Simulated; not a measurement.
C4H5B, SMILES `B1C=CC=C1` (lower singlet) (charge 0, multiplicity 1). This singlet lies 1.06 eV below the relaxed triplet at the level frozen-core CCSD(T)/cc-pVTZ // B3LYP-D3(BJ)/def2-TZVP.

Z-matrix (Å, degrees):
```
C
C 1 1.3387
H 2 1.0806 1 123.61
H 1 1.0843 2 126.64 3 0.00
C 1 1.5146 4 121.76 2 -180.00
C 5 1.3387 1 111.61 4 180.00
H 6 1.0806 5 123.61 1 -179.99
H 5 1.0843 6 126.64 7 0.00
B 2 1.5795 3 130.33 1 180.00
H 9 1.1893 2 127.67 3 0.00
```
Charge 0, multiplicity 1.

Frozen-core energies in cc-pVDZ from the program at a geometry from B3LYP-D3(BJ)/def2-TZVP; the HF reference has <S^2> = 0.00 (restricted, and unstable towards unrestricted orbitals) and the T1 diagnostic is 0.011.

```json
[
 {"level": "HF", "energy (Ha)": "-179.02307"},
 {"level": "MP2", "energy (Ha)": "-179.61408"},
 {"level": "CCSD", "energy (Ha)": "-179.66061"},
 {"level": "CCSD(T)", "energy (Ha)": "-179.68675"}
]
```

Problem. Estimate the energies of CCSDT and CCSDT(Q), and give each level's difference from CCSDT(Q).

Solution. 
| level | energy (Ha) | difference from CCSDT(Q) (mHa) |
|---|---|---|
| MP2 | -179.61408 | 75.73 |
| CCSD | -179.66061 | 29.20 |
| CCSD(T) | -179.68675 | 3.05 |
| CCSDT | -179.68777 | 2.04 |
| CCSDT(Q) | -179.68981 | 0.00 |
